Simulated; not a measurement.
Two isomers of C3H8OSi: A = `C1C[SiH2]CO1`, B = `OC1([SiH3])CC1`.

Gas-phase electronic energies from the program, PBE0-D4/def2-TZVP geometries. CBS: MP2 limit from def2 TZ/QZ plus the TZ coupled-cluster correction, frozen cores. Functionals use def2-TZVPP. B3LYP here is the variant with VWN-RPA as its local correlation; programs differ in this. One conformer a species, not always the lowest.

Task: Which isomer does CCSD(T)/CBS put lower? Give the gap. (Estimate.)

Result: The calculation gave: A, by 77.1 kJ/mol.

Task: Give E(B) − E(A) in kJ/mol with HF/def2-TZVPP, r2SCAN-D4, ωB97M-V, B3LYP-D4, PBE0-D4, B2PLYP, CCSD(T)/def2-TZVPP. (Estimate.)

Result: The calculation gave: HF/def2-TZVPP 74.7, r2SCAN-D4 76.8, ωB97M-V 75.9, B3LYP-D4 77.8, PBE0-D4 77.1, B2PLYP 76.3, CCSD(T)/def2-TZVPP 76.7. None reverses the order clearly.

Largest T1 diagnostic: 0.012.

Wall time of a run on species here: PBE0-D4/def2-TZVP vibrational analysis, 3.1 min. It ran on 4 threads (processor not recorded). Development build of the program.
